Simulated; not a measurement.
The gradient vanishes at this geometry of [CH4]+.

```xyz
5

C      0.0000     0.0000    -0.2129
H      0.0001     0.0000     1.1002
H      1.0927     0.0000    -0.2957
H     -0.5464     0.9463    -0.2957
H     -0.5464    -0.9463    -0.2957
```
Charge +1, spin multiplicity 2.

Problem. A frequency calculation with CAM-B3LYP/def2-TZVP, unrestricted as run follows. What does it show?

Solution. Saddle of order 2, 1115i, 1115i cm⁻¹. Harmonic wavenumbers (cm⁻¹): 1115i, 1115i, 1218, 1388, 1388, 1604, 2987, 3124, 3124. The lowest imaginary mode moves mainly H2, H3. Stepping along it and relaxing lowers the energy by 10.9 kcal/mol: it rearranges (the long C1–H2 bond shortens), and the centre is four-coordinate with largest angles of 141° and 141° (that point against this one: C–H 1.12 against 1.10/1.31 Å; sorted bond angles differing by up to 23°), and the point group is then D2d (minimum). At the final point <S²> = 0.75.
